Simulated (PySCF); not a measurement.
## `C1([P+](C)(C)[AlH3-])CC1`, C5H14AlP

Geometry (Å), atoms numbered from 1 in this order:
```xyz
21

C    -0.6628   -1.9580   -0.8933
P    -0.5496   -0.2864   -0.1375
C    -1.7271   -0.4315    1.2540
Al   -0.9555    1.9527   -1.1357
C     1.0516   -0.3493    0.7141
C     1.7053    0.9862    0.9379
C     2.2473    0.0646   -0.0981
H    -0.5296   -2.7340   -0.1407
H     0.1059   -2.0542   -1.6579
H    -1.6394   -2.0643   -1.3631
H    -1.6745    0.4834    1.8421
H    -2.7349   -0.5276    0.8521
H    -1.4963   -1.2918    1.8815
H     0.3826    2.2100   -1.9160
H    -2.2500    1.5546   -1.9315
H    -1.1637    2.6916    0.2439
H     1.1798   -1.1232    1.4650
H     1.1633    1.8598    0.5919
H     2.2686    1.1392    1.8463
H     3.1886   -0.4310    0.0883
H     2.0817    0.3263   -1.1346
```

Computed with PySCF 2.14.0, GIAO B3LYP/pcSseg-1 magnetisability, rotational g tensor and spin-rotation constants, non-relativistic, gas phase. Geometry: GFN2-xTB.

(1) Give the nuclear spin-rotation constants along the inertial axes (H = +C I·J) beside the isotropic shieldings.

(2) How do the rotational constants and the g tensor change when H8, H9, H10, H11, H12, H13, H14, H15, H16, H17, H18, H19, H20, H21 are replaced by deuterium?

Results:

(1) Rotational constants 1.7096, 1.5514, 1.1206 GHz. A star marks the isotopologue with that one atom substituted, in its own axes.
| atom | isotope | Caa (kHz) | Cbb (kHz) | Ccc (kHz) | mean (kHz) | σ (ppm) |
| --- | --- | --- | --- | --- | --- | --- |
| P2 | 31P | 2.536 | 2.439 | 1.821 | 2.266 | 328.2 |
| Al4 | 27Al | 0.963 | 0.881 | 0.565 | 0.803 | 447.8 |
| H8 | 1H | -0.150 | -0.042 | -0.107 | -0.100 | 30.5 |
| H9 | 1H | -0.157 | -0.161 | -0.011 | -0.110 | 30.3 |
| H10 | 1H | -0.002 | -0.157 | -0.121 | -0.093 | 30.5 |
| H11 | 1H | -0.197 | -0.089 | -0.029 | -0.105 | 30.1 |
| H12 | 1H | 0.012 | -0.164 | -0.121 | -0.091 | 30.4 |
| H13 | 1H | -0.132 | -0.050 | -0.114 | -0.099 | 30.7 |
| H14 | 1H | -0.081 | -0.071 | -0.046 | -0.066 | 28.4 |
| H15 | 1H | 0.003 | -0.094 | -0.082 | -0.058 | 28.3 |
| H16 | 1H | -0.136 | -0.102 | 0.016 | -0.074 | 28.2 |
| H17 | 1H | -0.145 | -0.057 | -0.114 | -0.105 | 31.3 |
| H18 | 1H | -0.083 | -0.070 | -0.122 | -0.091 | 30.5 |
| H19 | 1H | -0.096 | -0.165 | -0.054 | -0.105 | 30.9 |
| H20 | 1H | -0.005 | -0.171 | -0.112 | -0.096 | 31.1 |
| H21 | 1H | -0.147 | -0.153 | -0.033 | -0.111 | 31.1 |
| C1 | 13C* | 0.246 | 0.217 | 0.161 | 0.208 | 167.6 |
| C5 | 13C* | 0.158 | 0.281 | 0.158 | 0.199 | 170.8 |
| C6 | 13C* | 0.150 | 0.225 | 0.183 | 0.186 | 174.7 |

For the geometry as given, no vibrational averaging.

(2) Constants 1.3873, 1.2761, 0.9443 GHz; g -0.0053, -0.0068, -0.0059, against -0.0050, -0.0094, -0.0070 before.

Time and hardware: the PySCF run behind this (21 atoms in its input) needed 33 s of wall time on one thread of Arm Neoverse V2, with a peak memory of 0.94 GiB. The host was shared with other jobs.
